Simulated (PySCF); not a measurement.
Compound: (HCd-mu-OMe)2, C₂H₈Cd₂O₂ (singlet state).
Z-matrix (Å and degrees, PBE0-D3(BJ)/def2-SVP geometry), rows numbered from 1:
```
Cd
H   1  1.6673
O   1  2.1534  2  143.01
C   3  1.3944  1  127.24  2     2.21
Cd  3  2.1573  1  103.90  2  -178.63
H   5  1.6667  3  140.99  1   179.38
O   5  2.1518  3   76.14  1    -1.14
C   7  1.3943  1  127.53  2     5.50
H   4  1.1060  3  111.66  1   176.57
H   4  1.1079  3  112.19  1   -63.63
H   4  1.1077  3  112.17  1    56.85
H   8  1.1085  7  112.44  1    73.37
H   8  1.1069  7  111.84  1   -47.01
H   8  1.1062  7  111.73  1  -166.51
```

The closed-shell ground state was solved at several levels (PySCF, density fitting, gas phase). Atoms past krypton carry effective core potentials; spin–orbit coupling is left out.

```json
{"level": "CAM-B3LYP/def2-SVPD", "basis functions": "218", "total energy (Eh)": "-566.6089", "HOMO (eV)": "-8.85", "LUMO (eV)": "0.31", "gap (eV)": "9.16", "dipole (D)": "0.06"}
{"level": "wB97X-D/pcSseg-1 (def2-TZVP on Cd)", "basis functions": "188", "total energy (Eh)": "-567.0040", "HOMO (eV)": "-9.21", "LUMO (eV)": "1.26", "gap (eV)": "10.47", "dipole (D)": "0.06"}
```

What might PBE0/pcSseg-1 (def2-TZVP on Cd) (188 basis functions) give for the same quantities?

Total energy -566.7030 Eh, HOMO -7.29 eV, LUMO -0.44 eV, gap 6.85 eV, dipole 0.06 D.

Over all these levels, which gives the widest orbital gap and which the narrowest?

wB97X-D/pcSseg-1 (def2-TZVP on Cd) (range-separated hybrid) has the widest, 10.47 eV, and PBE0/pcSseg-1 (def2-TZVP on Cd) (global hybrid, 25 % exact exchange) the narrowest, 6.85 eV. The two share the basis. From the narrowest to the widest the HOMO moves by -1.92 eV and the LUMO by +1.70 eV.

How far do the dipole and the HOMO energy spread over the levels?

The dipole runs from 0.06 to 0.06 D (mean 0.06 D) and the HOMO from -9.21 to -7.29 eV.

The pairwise dispersion term of wB97X-D wasn't added to the energies; at a given geometry it leaves orbitals and properties as they are.

Wall time of the runs with 14 atoms in the input: wB97X-D/pcSseg-1 Cd:def2-TZVP NMR shielding, 36 s; PBE0/pcSseg-1 Cd:def2-TZVP NMR shielding, 43 s; TDDFT CAM-B3LYP/def2-SVPD, 4.5 min. They ran on one thread of Arm Neoverse V1. Each time covers all that its run computed. The hosts were shared with other jobs, which can slow a run.
